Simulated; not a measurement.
Reactions of Cl₂H₆Si₂Sn, SMILES `[SiH3][Sn]([SiH3])([Cl])[Cl]`.

Computed with an electronic-structure code on PBE0-D4/def2-TZVP structures; ΔE is electronic, products minus reactants. CCSD(T)/CBS is the MP2 limit (def2-TZVPP, def2-QZVPP) plus CCSD(T) − MP2 in def2-TZVPP, frozen cores. This one scheme is used for every species, atoms too. For atomizations the MP2-based limit and the directly extrapolated one differ by several kJ/mol either way, and by 10 to 25 for some Ge, Se and Sn compounds, so smaller differences from it don't rank the levels. No spin–orbit coupling; open shells (•) take unrestricted orbitals. Spin–orbit coupling would lower the free atoms: a little for Cl, Si; strongly for Sn. def2 core potentials past Kr. Bonds to Br, Ga, Sn are less sure, by a few kJ/mol each and by 10 to 20 or more in all where they break to atoms, as the def2 sets lack core-valence functions. Scalar relativity is left out up to krypton. Each species was taken in one conformer, which may not be the lowest. Close contacts that the SMILES don't draw, and that count in the energies: Ga···Cl 2.78 Å in `Cl[SiH2][CH2][GaH2]`.

Order these by ΔE at CCSD(T)/CBS, lowest first. (Best estimate.)
A. `[SiH3][Sn]([SiH3])([Cl])[Cl]` + `O[SiH2]OCF` → `O[SiH2]OC[SiH3]` + `[F][Sn]([SiH3])([Cl])[Cl]`
B. `[SiH3][Sn]([SiH3])([Cl])[Cl]` + `FCCl` → `[SiH3][Sn]([Cl])([Cl])[Cl]` + `FC[SiH3]`
C. `[SiH3][Sn]([SiH3])([Cl])[Cl]` + `[SiH3]C1=CN1` → `[SiH3]C1=CN1[SiH3]` + `[SiH3][SnH]([Cl])[Cl]`
D. `[SiH3][Sn]([SiH3])([Cl])[Cl]` + `[OH][Ga]([Br])[Br]` → `[SiH3][O][Ga]([Br])[Br]` + `[SiH3][SnH]([Cl])[Cl]`
E. `[SiH3][Sn]([SiH3])([Cl])[Cl]` + `Cl[SiH2][CH2][GaH2]` → `[SiH3][SiH2][CH2][GaH2]` + `[SiH3][Sn]([Cl])([Cl])[Cl]`
F. `[SiH3][Sn]([SiH3])([Cl])[Cl]` → 2 Cl• + 6 H• + 2 Si• + Sn•

B (-90.2 kJ/mol), D (-59.6 kJ/mol), A (-49.4 kJ/mol), C (+13.6 kJ/mol), E (+55.1 kJ/mol), F (+3075.1 kJ/mol).

Largest T1 diagnostic: 0.014, for `[SiH3]C1=CN1[SiH3]`.

Wall-clock times of runs on species here (5 to 13 atoms): PBE0-D4/def2-TZVPP single point (14 runs), 0.6 to 12 s each on 2 to 4 threads; CCSD(T)/def2-TZVPP single point (14 runs), 2.4 s to 12 min each on 2 to 4 threads, plus one NVIDIA H100 GPU for one of the runs. They ran on various Arm Neoverse and Intel Xeon processors (where recorded). Some hosts and some GPUs were shared with other jobs. The program was a development build.
